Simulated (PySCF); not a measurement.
- GIAO PBE0/pcSseg-1 shieldings
- GFN2-xTB structure
- program: PySCF
- equivalent nuclei averaged, a single conformation, isolated molecule, relativity neglected

References, each an isolated molecule treated in the same way: 1H (σref 31.72), 13C (σref 186.93) against TMS. Acid and N–H amide carbonyl carbons lie up to 10 ppm further downfield in solution (hydrogen bonding). Shifts are as computed. Against solution values, carbons near 30 ppm lie about +3 ppm off and those near 130 ppm about +5 ppm. Of 1309 compounds with measured shifts, 239 miss one by over three times the rms of a fit or turn the order of signals round; such compounds aren't used in these exercises. Groups on amide-type nitrogens are kept apart (slow C–N rotation). OH and NH positions are gas-phase values without hydrogen bonding to other molecules.

(1) Order these molecules by the shift of their most deshielded carbon-bound hydrogen, lowest δ first.
A. C#C[C@@H](C)NC(=O)[SiH3]
B. C[C@@H]1C=C(C(N)=O)[SiH2]1
C. C=C(O[SiH2][SiH3])OC(F)F

(2) Order these molecules by the shift of their most deshielded carbon, lowest δ first.
A. C[C@@H]1C=C(C(N)=O)[SiH2]1
B. C#C[C@@H](C)NC(=O)[SiH3]
C. CO[SiH2]n1cccc1

(3) How many 13C and 1H signals does each give (equivalence by symmetry and fast rotation, but not about amide C–N or C=N bonds)? `C#C[C@@H](C)NC(=O)[SiH3]`, `O=C1CC=C([SiH3])CN1`, `NC(=O)C1=C[C@@H]([SiH3])C1`, `CO[SiH2]n1cccc1`, `C=C(O[SiH2][SiH3])OC(F)F`, `C[C@@H]1C=C(C(N)=O)[SiH2]1`

Results:

(1) A (5.54 ppm, hydrogen on a propargylic sp3 CH bonded to N), C (6.59 ppm, hydrogen on an sp3 CH bonded to 2 F and O), B (7.14 ppm, hydrogen on a β carbon of a C=C–C=O unit).

(2) C (124.0 ppm, aromatic CH next to a ring nitrogen), A (166.1 ppm, β carbon of a C=C–C=O unit), B (177.9 ppm, carbonyl carbon).

(3) C#C[C@@H](C)NC(=O)[SiH3]: 5 C, 5 H; O=C1CC=C([SiH3])CN1: 5 C, 5 H; NC(=O)C1=C[C@@H]([SiH3])C1: 5 C, 7 H; CO[SiH2]n1cccc1: 3 C, 4 H; C=C(O[SiH2][SiH3])OC(F)F: 3 C, 5 H; C[C@@H]1C=C(C(N)=O)[SiH2]1: 5 C, 7 H.

Run times: 6 timed runs behind this (PBE0/pcSseg-1 NMR shielding; inputs of 17 atoms) took 32 to 74 s of wall time each (median 47 s), on one thread of Arm Neoverse N1 or Arm Neoverse V1. The hosts were shared with other jobs.
